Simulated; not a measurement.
Isolated molecules relaxed with PBE0-D4/def2-TZVP; ΔE leaves out vibrations. CBS: MP2 limit from def2 TZ/QZ plus the TZ coupled-cluster correction, frozen cores. One conformer a species, not always the lowest.

`COB[SiH2][SiH3]` + `OCS` → `COBCS` + `O[SiH2][SiH3]`  (formal exchange of groups at a B–Si bond)

```tsv
level	ΔE (kJ/mol)
HF/def2-TZVPP	-201.0
MP2/def2-QZVPP	-204.1
```

(1) What does CCSD(T)/CBS give? (Estimate.)

Largest T1 diagnostic among the species: 0.015.

Answers

(1) The calculation gave: -192.5 kJ/mol. The listed levels differ from it by -8.5, -11.6 kJ/mol.

From PBE to PBE0 (25 % exact exchange), in def2-TZVPP and without D4, ΔE moves by −7.5 kJ/mol.

CCSD(T)/CBS has its own doubt, a few kJ/mol and more with outer-core shells, so smaller differences from it don't rank the levels.

Wall times of runs on species here: PBE0-D4/def2-TZVP vibrational analysis (2 runs), 35 to 80 s each. They ran on 2 threads of AMD EPYC 7R13 or Intel Xeon Platinum 8488C. Shared hosts; development build.
